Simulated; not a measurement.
Results of a calculation; reference values are marked as such.
Es48+, 51 electrons, occupied as [Kr] 4d10 4f5. Code: a radial shooting solver on a logarithmic mesh with Libxc functionals. Model: scalar-relativistic Kohn-Sham, r2SCAN, spin-polarised, spherical densities, finite nucleus; open shells are filled with parallel spins first (spin-orbit coupling, left out, can overturn this in heavy ions); meta-GGA in the generalised Kohn-Sham scheme; Fermi nuclear charge, rms radius 5.85 fm (estimated from 0.836 A^(1/3) + 0.57 fm).

Unscreened Slater integrals over Kohn-Sham orbitals (cm^-1). They are taken over the spin-up orbitals.

| integral | value |
|---|---|
| F0(4f,4f) | 726150 |
| F2(4f,4f) | 389780 |
| F4(4f,4f) | 255740 |
| F6(4f,4f) | 187590 |
| F0(4f,4d) | 689000 |
| F2(4f,4d) | 343120 |
| F4(4f,4d) | 222770 |
| G1(4f,4d) | 346480 |
| G3(4f,4d) | 241080 |
| G5(4f,4d) | 177760 |
| F0(4f,4p) | 691580 |
| F2(4f,4p) | 349020 |
| G2(4f,4p) | 274530 |
| G4(4f,4p) | 202380 |
| F0(4f,4s) | 718290 |
| G3(4f,4s) | 257570 |
| F0(4d,4d) | 668970 |
| F2(4d,4d) | 340670 |
| F4(4d,4d) | 231880 |
| F0(4d,4p) | 670470 |
| F2(4d,4p) | 343070 |
| G1(4d,4p) | 428050 |
| G3(4d,4p) | 273730 |
| F0(4d,4s) | 692350 |
| G2(4d,4s) | 344420 |
| F0(4p,4p) | 673850 |
| F2(4p,4p) | 350180 |
| F0(4p,4s) | 695490 |
| G1(4p,4s) | 462170 |
| F0(4s,4s) | 720560 |

Derived for the open shells (J is the average intra-shell exchange parameter used in DFT+U). 4f: F4/F2 = 0.656, F6/F2 = 0.481, J = (286 F2 + 195 F4 + 250 F6)/6435 = 32360 cm^-1.

The run behind this needed 0.24 s (wall time) on one thread (processor not recorded).
